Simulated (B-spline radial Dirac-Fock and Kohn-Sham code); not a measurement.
**Characteristic X-ray lines: Rn⁵⁹⁺**

System: radon as Rn⁵⁹⁺, configuration [Ar] 3d9.

Input of the calculation (task.json; shells as n, l, electrons):

```json
{"items": [{
  "Z": 86,
  "q": 59,
  "cfg": [[1, 0, 2], [2, 0, 2], [2, 1, 6], [3, 0, 2], [3, 1, 6], [3, 2, 9]],
  "A": 222,
  "rrms": 5.6915,
  "do": ["binding"]
}]}
```

Command: `python xray_run.py task.json out`

Model: ΔSCF Dirac-Fock with Breit, self-energy and vacuum polarisation, finite nucleus, configuration average. Program: a radial B-spline solver. A line energy is the difference of two single-hole energies; the list is a selection of electric-dipole transitions between resolved j subshells. Electron correlation is not included.

| line | energy (eV) | wavelength (Å) |
| --- | --- | --- |
| Kβ1 | 95239.9 | 0.13018 |
| Kβ3 | 94575.8 | 0.13110 |
| Kα1 | 83882.1 | 0.14781 |
| Kα2 | 81143.4 | 0.15280 |
| Lβ3 | 14798.1 | 0.83784 |
| Lβ4 | 14134.1 | 0.87720 |
| Lη | 13128.6 | 0.94438 |
| Lℓ | 10389.9 | 1.1933 |
